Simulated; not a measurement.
All-electron atom: Zr IV in [Ar] 3d10 4s2 4p4 4d3 (not the ground configuration). Calculated with a radial shooting solver on a logarithmic mesh with Libxc functionals: Dirac Kohn-Sham, SOGGA, spin-unpolarised, spherical densities, finite nucleus; open shells are shared between the two j in proportion to 2j + 1; Fermi nuclear charge, rms radius 4.2694 fm.

X-ray form factor f0, the Fourier transform of the density (f0(0) = 37):

| sin(theta)/lambda (1/angstrom) | f0 (electrons) |
|---|---|
| 0.05 | 36.521 |
| 0.1 | 35.196 |
| 0.15 | 33.297 |
| 0.2 | 31.139 |
| 0.25 | 28.976 |
| 0.3 | 26.960 |
| 0.4 | 23.565 |
| 0.5 | 20.917 |
| 0.6 | 18.730 |
| 0.8 | 15.001 |
| 1 | 11.879 |
| 1.25 | 9.021 |
| 1.5 | 7.260 |
| 2 | 5.565 |

Time and hardware: the run behind this took 0.09 s of wall time on one thread (processor not recorded).
